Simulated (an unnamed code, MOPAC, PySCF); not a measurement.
Zr3O6 started as a ring, neutral singlet in the gas phase. The multiplicity was assumed; other spin states weren't computed. In the def2 sets core potentials replace the inner electrons of Zr.

Z-matrix (Å, degrees):
```
O
Zr 1 1.9525
O 2 1.8814 1 87.91
O 2 1.8814 3 107.27 1 -87.15
Zr 4 2.1708 2 100.36 3 78.27
O 5 1.7812 4 124.33 2 119.62
O 5 2.0112 6 121.09 1 96.34
Zr 7 2.0112 5 102.80 6 -132.38
O 8 1.7812 7 121.09 5 132.38
```
Charge 0, spin multiplicity 1.

All levels are single points at this geometry (PBE-D3(BJ)/def2-SVP); Pople sets use spherical d functions. Orbital energies aren't observables, and empty levels follow the basis.

```tsv
level	HOMO (eV)	LUMO (eV)	gap (eV)	dipole (D)	vertical IE, Delta-SCF (eV)
B3LYP-D3(BJ)/def2-TZVP in the unnamed code	-6.94	-3.95	2.99	11.77	8.75
PBE-D3(BJ)/def2-TZVP in the unnamed code	-5.72	-4.12	1.60	11.00	8.33
PBE0-D3(BJ)/def2-TZVP in the unnamed code	-7.15	-3.59	3.56	11.89	–
r2SCAN-D4/def2-TZVP in the unnamed code	-5.96	-3.78	2.18	11.57	–
B3LYP/6-31G* (LANL2DZ on Zr) in PySCF	-6.94	-3.78	3.17	10.94	8.81
PBE/6-31G* (LANL2DZ on Zr) in PySCF	-5.74	-3.97	1.77	10.18	8.41
HF/6-31G* (LANL2DZ on Zr) in PySCF	-10.81	-1.89	8.92	13.62	–
PM6 in MOPAC	-8.68	-3.79	4.89	16.93	–
PM7 in MOPAC	-6.76	1.09	7.85	17.04	–
```

The unnamed code is an electronic-structure program.
